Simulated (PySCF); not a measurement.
**Electric field gradients and quadrupole coupling constants**

Compound: C2H7F3O2Si3.
Cartesian coordinates in Å at the PBE0-D3(BJ)/def2-SVP level; atoms count from 1:
```
atom  x, y, z in Å
O1    -2.758   -1.818    0.510
C2    -2.338   -0.724    0.247
Si3   -0.706   -0.444   -0.771
Si4    1.040   -0.654    0.795
O5     2.515   -0.475    0.060
Si6    3.457    0.549   -0.847
C7    -3.066    0.523    0.795
F8    -3.979    0.217    1.696
F9    -2.164    1.341    1.352
F10   -3.646    1.176   -0.210
H11   -0.722    0.908   -1.404
H12   -0.673   -1.509   -1.813
H13    0.843    0.383    1.853
H14    0.967   -2.011    1.406
H15    2.789    0.819   -2.157
H16    4.772   -0.109   -1.076
H17    3.653    1.842   -0.127
```

Field gradients from the PBE0/pcSseg-1 density (PySCF, non-relativistic), principal values in atomic units, ordered |Vxx| ≤ |Vyy| ≤ |Vzz|:

```csv
atom,Vxx,Vyy,Vzz
O1,0.3486,1.7647,-2.1134
O5,-0.4561,-0.7125,1.1686
```

**Question.** Find the asymmetry η = (Vxx − Vyy)/Vzz and the couplings χ = eQV/h (234.96 MHz × Q in barn × V in au), with Q(17O) = −0.0256 b.

**Answer.** 
```
atom      environment  nucleus     η  χzz (MHz)  χxx (MHz)  χyy (MHz)
  O1  carbonyl oxygen      17O  0.67      12.71      -2.10     -10.61
  O5  siloxane oxygen      17O  0.22      -7.03       2.74       4.29
```

The tensor is traceless: Vxx + Vyy + Vzz = 0.

**Question.** What is Vzz at O5 in SI units (1 au = 9.71736 × 10²¹ V/m²)?

**Answer.** 1.1686 au = 11.356 × 10²¹ V/m².

**Question.** And the gradient at the other heavy atoms, for which no coupling is worked out here?

**Answer.** 
```csv
atom,environment,Vzz (au),η
C2,carbonyl carbon,0.526,0.34
Si3,SiH2 silicon,0.313,0.29
Si4,oxygen-bound silicon,0.512,0.47
Si6,oxygen-bound silicon,0.595,0.08
C7,CF3 carbon,-0.459,0.07
F8,fluorine of a CF3 group,2.893,0.04
F9,fluorine of a CF3 group,2.822,0.01
F10,fluorine of a CF3 group,2.861,0.02
```

**Question.** What couplings would deuterons (Q(2H) = 0.00286 b) have in place of the hydrogens, at this geometry?

**Answer.** 
| atom | bonded to | bond length (Å) | Vzz (au) | η | χzz (kHz) |
| --- | --- | --- | --- | --- | --- |
| H11 | Si3 | 1.493 | 0.1400 | 0.04 | 94 |
| H12 | Si3 | 1.490 | 0.1431 | 0.03 | 96 |
| H13 | Si4 | 1.495 | 0.1356 | 0.05 | 91 |
| H14 | Si4 | 1.490 | 0.1386 | 0.04 | 93 |
| H15 | Si6 | 1.495 | 0.1357 | 0.05 | 91 |
| H16 | Si6 | 1.488 | 0.1399 | 0.03 | 94 |
| H17 | Si6 | 1.493 | 0.1365 | 0.04 | 92 |

Geometry: PBE0-D3(BJ)/def2-SVP, one conformer, isolated molecule. These gradients aren't converged with respect to the basis.

The PBE0/pcSseg-1 NMR shielding run behind this (17 atoms in its input) took 2.3 min on one thread of Intel Xeon at 2.5 GHz, with a peak memory of 1.1 GiB. The host was shared with other jobs.
